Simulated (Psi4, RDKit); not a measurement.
Two geometries of SMILES F[Si](F)(F)C[Si](Cl)(Cl)Cl, relaxed at B3LYP-D3(BJ)/def2-SVP with one dihedral held; other torsions can differ between them too.

Structure A

```
11

F      1.1475    -2.0405     0.7011
Si     1.5063    -0.5165     0.3532
F      2.8414    -0.5263    -0.5385
F      1.8647     0.2257     1.7311
C      0.1225     0.3087    -0.5490
Si    -0.9879     1.4012     0.4702
Cl     0.0260     3.0899     1.0510
Cl    -1.6334     0.3668     2.1276
Cl    -2.6239     1.9542    -0.6498
H      0.5453     0.9198    -1.3641
H     -0.5019    -0.4735    -1.0129
```

Structure B

```
11

F      1.1864    -1.9696     0.6027
Si     1.4650    -0.4405     0.2079
F      2.7418    -0.4248    -0.7654
F      1.8768     0.3528     1.5386
C      0.0012     0.3180    -0.6166
Si    -1.5877     0.3734     0.3560
Cl    -1.2926     1.3751     2.1246
Cl    -2.2270    -1.5371     0.7561
Cl    -3.0269     1.3519    -0.7422
H      0.2600     1.3557    -0.8910
H     -0.1952    -0.2284    -1.5551
```

Problem. Which is lower in energy at the level B3LYP-D3(BJ)/def2-SVP run with Psi4, and by how much?

Solution. A is lower, by 2.46 kJ/mol (dihedral F1–Si2–C5–Si6: 100° in A, 60° in B).

E(B) − E(A) in kJ/mol at the other levels, on the same two geometries: MMFF94 // B3LYP-D3(BJ)/def2-SVP (RDKit) -2.51; B3LYP/def2-SVP // B3LYP-D3(BJ)/def2-SVP (Psi4) 2.32; PBE/def2-SVP // B3LYP-D3(BJ)/def2-SVP (Psi4) 2.51; PBE-D3(BJ)/def2-SVP // B3LYP-D3(BJ)/def2-SVP (Psi4) 2.58.

MMFF94 has few fitted parameters for silicon.
